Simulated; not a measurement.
Reactions of `[SiH3][NH][GaH][SiH3]`.

Program: an electronic-structure code. Geometries: PBE0-D4/def2-TZVP. ΔE: electronic, gas phase. CCSD(T)/CBS adds triple-zeta CCSD(T) − MP2 to the extrapolated MP2 energy (def2 sets, frozen cores). This one scheme is used for every species. Double bonds are as drawn, so ΔE can hold a change between cis and trans. Functionals use def2-TZVPP. For As, Ga outer-core shells are correlated without core-valence functions, which leaves a few kJ/mol of doubt a bond. Scalar relativity is left out up to krypton. One conformer a species, not always the lowest.

```json
{"reaction": "`[SiH3][NH][GaH][SiH3]` + `B/C=C/[SiH3]` → `B/C=[CH]\\[GaH][SiH3]` + `[SiH3]N[SiH3]`", "CCSD(T)/CBS(def2) (kJ/mol)": "8"}
{"reaction": "`[SiH3][NH][GaH][SiH3]` + `CC(=N)Cl` → `C/C(Cl)=N\\[SiH3]` + `[NH2][GaH][SiH3]`", "CCSD(T)/CBS(def2) (kJ/mol)": "24"}
{"reaction": "`[SiH3][NH][GaH][SiH3]` + `B[AsH2]` → `[BH2][GaH][SiH3]` + `[SiH3]N[AsH2]`", "CCSD(T)/CBS(def2) (kJ/mol)": "137"}
{"reaction": "`[SiH3][NH][GaH][SiH3]` + `CCF` → `[F][GaH][SiH3]` + `CCN[SiH3]`", "CCSD(T)/CBS(def2) (kJ/mol)": "-34"}
{"reaction": "`[SiH3][NH][GaH][SiH3]` + `[SiH3]S` → `[SiH3][S][GaH][SiH3]` + `N[SiH3]`", "CCSD(T)/CBS(def2) (kJ/mol)": "?"}
```

Fill in the missing values. (Estimate.)

Computed: `[SiH3][NH][GaH][SiH3]` + `[SiH3]S` → `[SiH3][S][GaH][SiH3]` + `N[SiH3]`: -43.8 kJ/mol.

Largest T1 diagnostic: 0.015, for `[NH2][GaH][SiH3]`.

Wall-clock times of runs on species here (6 to 13 atoms): PBE0-D4/def2-TZVPP single point (16 runs), 0.6 to 10 s each on 2 to 4 threads, plus one NVIDIA H100 GPU for one of the runs; PBE0-D4/def2-TZVP vibrational analysis (14 runs), 15 s to 5 min each on 2 to 4 threads. They ran on various AMD EPYC and Arm Neoverse processors (where recorded). Some hosts and some GPUs were shared, so the times are rough. The program was a development build.
